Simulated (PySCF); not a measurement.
## Computed properties of Al2(mu-NH2)2(H)4 (Al2H8N2), SMILES [NH2][AlH2].[NH2][AlH2] (of the two monomers; the molecule is their bridged dimer), neutral, multiplicity 1

Al2(mu-NH2)2(H)4 (Al2H8N2), SMILES [NH2][AlH2].[NH2][AlH2] (of the two monomers; the molecule is their bridged dimer), neutral, multiplicity 1. The structure is a stationary point at B3LYP-D3(BJ)/def2-SVP. The isomer is the one that the SMILES or the coordinates give; other isomers of the formula were not compared. One conformer was computed; it need not be the lowest. All values are computed for the isolated molecule unless a solvent is named; none is compared with measurement here.

**Structure.** The optimised structure has D2h symmetry. All 30 harmonic modes at B3LYP-D3(BJ)/def2-SVP (PySCF) are real, so it is a minimum.

**Vibrations.** The strongest infrared lines (harmonic, unscaled, degenerate partners summed) lie at 765 cm⁻¹ (637 km/mol, H 76 %, Al 18 %), 859 cm⁻¹ (610 km/mol, H 76 %, N 22 %), 1912 cm⁻¹ (576 km/mol, H 95 %). The softest mode is at 98 cm⁻¹ and the zero-point energy is 52.5 kcal/mol.

**Electronic structure.** CAM-B3LYP/def2-TZVP (PySCF) places the frontier levels at -9.41 and 0.56 eV, a gap of 9.97 eV, and gives a dipole moment of 0.00 D and a mean polarisability of 67.5 bohr³. PBE/def2-TZVP (PySCF) at the same geometry gives -6.70 and -1.02 eV, so its gap is 4.29 eV narrower. An orbital gap is neither the optical nor the fundamental gap.

**Excitations.** TDA-ωB97X/def2-SVPD (PySCF) has S1 at 7.15 eV (173 nm, f = 0.000, dark); the most intense of the 10 singlets computed lies at 8.91 eV (f = 0.46). T1 (TDA) is at 6.85 eV, 0.30 eV under S1. TDA-PBE/def2-SVPD (PySCF) puts S1 at 5.78 eV. No vertical singlet excitation falls in the visible range (under 3.1 eV).

**NMR.** GIAO shifts at PBE0/pcSseg-1 (PySCF) (non-relativistic, atoms alike by connectivity averaged): ¹H from 1.2 to 4.5 ppm against TMS.
